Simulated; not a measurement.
The cluster CoC₄⁻, relaxed as a singlet with RKS r2SCAN-D4/def2-SVPD, starting from the r2SCAN-D4/def2-SVP geometry of the neutral doublet. Force threshold 0.02 eV/Å.

The highest occupied level of the relaxed charge -1 singlet lies above zero (up to 0.76 eV). The electron is either unbound and held by the finite basis, or the level is raised by self-interaction error. The relaxation made no stability test and no search for a lower SCF solution. No other spin state of charge -1 was run. Another isomer (doublet) lies 0.17 eV lower at PBE0-D4/def2-TZVP.

Start:

Cartesian coordinates in Å:
```
Co -1.086 -0.131 -0.314
C 0.380 -0.542 -1.591
C 0.477 0.296 0.828
C 0.823 -0.136 -0.438
C -0.595 0.512 1.514
```

Q: Estimate the energy that the relaxation releases and the steps that it takes.

A: 33.7 kJ/mol, in 14 steps; 38 s on 4 threads of Arm Neoverse N1 on a shared host. No frequencies were taken in this run, so the end may be a saddle point.

Q: Does the start keep its bonding and symmetry?

A: By distances, no bond broke or formed. The bond that changes most is Co1–C5, from 2.00 to 1.87 Å (atoms count from 1). Point group Cs at the start, Cs at the end, both within 0.05 Å.

Q: Predict the relaxed structure.

A: 
```xyz
5

Co   -0.971   -0.332   -0.193
C     0.267   -0.209   -1.585
C     0.468    0.106    0.892
C     0.872   -0.333   -0.393
C    -0.635    0.767    1.278
```
Bond lengths: 4 × C–Co 1.85 to 1.87 Å; 3 × C–C 1.34 to 1.42 Å.
